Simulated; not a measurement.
**Energy profile**

The step: C₂H₈OSi (C[SiH](C)O) → C₂H₆Si (C[Si]C) + H₂O (still joined by a long Si–O bond); bonds formed: O2–H3; bonds broken: Si1–H3; bonds weakened to dative contacts: Si1–O2 (atoms numbered as in the saddle structure below).

```
atom    x (Å)    y (Å)    z (Å)
 Si1  -0.7015   0.1926   0.2683
  O2  -0.9428  -1.6655  -0.1872
  H3  -1.8019  -1.0319   0.4324
  C4   0.8971   0.1458   1.2631
  C5  -0.2407   0.9229  -1.3980
  H6  -0.4948  -2.2501   0.4390
  H7   1.2232   1.1648   1.4941
  H8   1.6961  -0.3330   0.6848
  H9   0.7815  -0.3801   2.2134
 H10   0.0310   1.9770  -1.2853
 H11   0.6208   0.3928  -1.8176
 H12  -1.0678   0.8646  -2.1070
```

Electronic energies by CCSD(T) at an estimated basis limit (MP2 extrapolated from triple and quadruple zeta, plus CCSD(T) − MP2 in triple zeta), on PBE0-D4/def2-TZVP structures; C2H8OSi, closed shell; no counterpoise correction. Program: an electronic-structure code. Basis: def2-TZVPP and def2-QZVPP. Cores are frozen in the correlated methods. Extrapolation: Hartree–Fock as exp(−7.88 √X), correlation as X^−2.97.

Give the profile in kcal/mol, counted from the start structure. (Judge from chemistry; the value comes from the calculation.)

Computed:
```tsv
point	kcal/mol
start structure	0.00
saddle	84.63
end structure	66.93
separated: C2H6Si (linked as [CH3][Si][CH3]; Si1, C4, C5, H7, H8, H9, H10, H11, H12; singlet) + H2O (O2, H3, H6; singlet)	78.14
```

T1 diagnostic: at most 0.014. The restricted Hartree–Fock reference is unstable towards an unrestricted one at one or more of these structures.

Losses and insertions of silylenes and their heavier kin drive the gas-phase chemistry of silicon and germanium vapour deposition.

For scale, one of the runs: CCSD(T)/def2-TZVPP, 247 basis functions, launched by `dft run in.yaml --threads 4 --pin off --events-out ev --progress --plain --max-ram 9574MiB`. Time: 120 s of wall clock on 4 CPU threads of an Arm Neoverse V1; the host was shared. Peak host memory: 5.1 GiB.
